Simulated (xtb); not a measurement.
xtb input (GFN-FF):

```bash
xtb mol.xyz --gfnff --opt tight --chrg -1 --uhf 0
```
mol.xyz:
```
3

Br    -0.00000000    -0.00000000    -1.72518901
H      0.00000000     0.00000000     0.00000000
Br     0.00000000     0.00000000     1.72518901
```

End of the output:

```
         :::::::::::::::::::::::::::::::::::::::::::::::::::::
         ::                     SUMMARY                     ::
         :::::::::::::::::::::::::::::::::::::::::::::::::::::
         :: total energy              -1.162105990624 Eh    ::
         :: gradient norm              0.000006964610 Eh/a0 ::
         ::.................................................::
         :: bond energy               -0.055877459613 Eh    ::
         :: angle energy               0.000000000000 Eh    ::
         :: torsion energy             0.000000000000 Eh    ::
         :: repulsion energy           0.001798478233 Eh    ::
         :: electrostat energy        -1.107145326399 Eh    ::
         :: dispersion energy         -0.000881682846 Eh    ::
         :: HB energy                  0.000000000000 Eh    ::
         :: XB energy                  0.000000000000 Eh    ::
         :: bonded atm energy          0.000000000000 Eh    ::
         :: external energy            0.000000000000 Eh    ::
         :: add. restraining           0.000000000000 Eh    ::
         :: total charge              -1.000000000000 e     ::
         :::::::::::::::::::::::::::::::::::::::::::::::::::::

           -------------------------------------------------
          |                Property Printout                |
           -------------------------------------------------

molecular dipole:
                 x           y           z       tot (Debye)
 q only:       -0.000      -0.000      -0.000       0.000
           -------------------------------------------------
          |                Geometry Summary                 |
           -------------------------------------------------

      molecular mass/u    :      160.8149963
   center of mass at/Å    :        0.0000000       0.0000000       0.0000000
  moments of inertia/u·Å² :        0.2493786E-35   0.5511411E+03   0.5511411E+03
rotational constants/cm⁻¹ :        0.6759855E+37   0.3058678E-01   0.3058678E-01

optimized geometry written to: xtbopt.xyz

           -------------------------------------------------
          | TOTAL ENERGY               -1.162105990624 Eh   |
          | GRADIENT NORM               0.000006964610 Eh/α |
           -------------------------------------------------
########################################################################
[WARNING] Runtime exception occurred
-1- gfnff_setup: Could not read topology file.
########################################################################

------------------------------------------------------------------------
------------------------------------------------------------------------
 total:
 SCF:
 ANC optimizer:
```

It need not be the lowest isomer of its formula.
